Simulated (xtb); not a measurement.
C₂H₄N (SMILES [CH-]1CN1), charge -1, singlet, at a GFN2-xTB geometry, atoms displaced at random by about 0.06 Å a coordinate; xtb 6.7.1 with GFN2-xTB.

A correct input:

Here is a job for xtb.
```
$ xtb mol.xyz --gfn 2 --chrg -1 --uhf 0 --opt --json

# file mol.xyz
7

C     -0.12347981    -0.51027580     0.76520176
N      0.04351780     0.95593366     0.04073976
C     -0.03680829    -0.35833736    -0.72213921
H      0.86613705     1.29327636    -0.18460692
H     -0.99674020    -0.48627787    -1.31718445
H      0.93608201    -0.75775015     1.32317184
H      0.80443104    -0.71706757    -1.19220933
```

It converges to -9.29061 Eh.

Edit:
```diff
-$ xtb mol.xyz --gfn 2 --chrg -1 --uhf 0 --opt --json
+$ xtb mol.xyz --gfn 3 --chrg -1 --uhf 0 --opt --json
```

Question: What does the program do after this edit?

Answer: --gfn 3 names no method. The program accepts it and gives the same energy as the correct input, -9.29061 Eh, so here the slip does no harm.

Edit:
```diff
-$ xtb mol.xyz --gfn 2 --chrg -1 --uhf 0 --opt --json
+$ xtb mol.xyz --gfn 2 --chrg -1 --uhf 0 --opt --optimise --json
```

Question: Predict the outcome of the edited job.

Answer: An option is misspelt. The program ignores the option; the run is otherwise unchanged.

Edit:
```diff
-$ xtb mol.xyz --gfn 2 --chrg -1 --uhf 0 --opt --json
+$ xtb mol.xyz --gfn 2 --chrg -1 --uhf 0 --opt --iterations 3 --json
```

Question: What happens when this is run?

Answer: --iterations 3 is too few SCF cycles. The run doesn't converge: `-1- scf: Self consistent charge iterator did not converge`.
